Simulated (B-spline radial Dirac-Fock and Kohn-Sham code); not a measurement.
# Electron momentum distribution of Bk⁴⁺: Compton profiles

System: the Bk⁴⁺ ion, configuration 1s2 2s2 2p6 3s2 3p6 3d10 4s2 4p6 4d10 4f14 5s2 5p6 5d10 5f7 6s2 6p6.

These are calculated numbers from a radial B-spline solver; the model is the impulse approximation on configuration-average Dirac-Fock orbitals. pz is in atomic units of momentum; subshell profiles are per electron, for a selection of subshells; open shells are spread over both j values by their weights.

```tsv
pz	J total	J 4p1/2	J 5p3/2	J 6p3/2
0	9.260	0.0660	0.155	0.376
0.2	9.206	0.0660	0.155	0.375
0.3	9.135	0.0660	0.155	0.373
0.4	9.029	0.0660	0.155	0.368
0.5	8.886	0.0660	0.155	0.359
0.6	8.706	0.0660	0.155	0.344
0.8	8.249	0.0659	0.153	0.297
1	7.712	0.0659	0.151	0.235
1.2	7.168	0.0658	0.147	0.169
1.4	6.675	0.0657	0.142	0.113
1.6	6.257	0.0656	0.135	0.0707
1.8	5.910	0.0653	0.126	0.0440
2	5.613	0.0650	0.116	0.0294
2.5	4.959	0.0639	0.0877	0.0204
3	4.316	0.0620	0.0600	0.0198
4	3.188	0.0558	0.0238	0.0105
5	2.494	0.0469	0.0129	0.00358
7	1.829	0.0265	0.0112	0.00204
10	1.170	0.00819	0.00340	0.000739
15	0.5852	0.00472	0.00129	0.000219
20	0.3371	0.00318	0.000709	0.000127
30	0.1376	0.000461	9.80e-05	1.69e-05
40	0.06701	0.000268	8.55e-05	1.46e-05
60	0.02228	0.000168	3.16e-05	5.43e-06
100	0.005451	2.79e-05	2.60e-06	< 1e-6
```

J(0) = 9.260. The 6p3/2 subshell gives the largest part, 16 %.

Mean momentum ⟨p⟩ by subshell (a.u.): 1s1/2 124, 2s1/2 43.9, 2p1/2 56.7, 2p3/2 44.0, 3s1/2 21.5, 3p1/2 25.6, 3p3/2 21.8, 3d3/2 26.2, 3d5/2 25.1, 4s1/2 11.6, 4p1/2 13.0, 4p3/2 11.5, 4d3/2 13.0, 4d5/2 12.5, 4f5/2 13.8, 4f7/2 13.6, 5s1/2 5.91, 5p1/2 6.37, 5p3/2 5.64, 5d3/2 5.78, 5d5/2 5.56, 5f5/2 4.66, 5f7/2 4.55, 6s1/2 2.57, 6p1/2 2.65, 6p3/2 2.27.
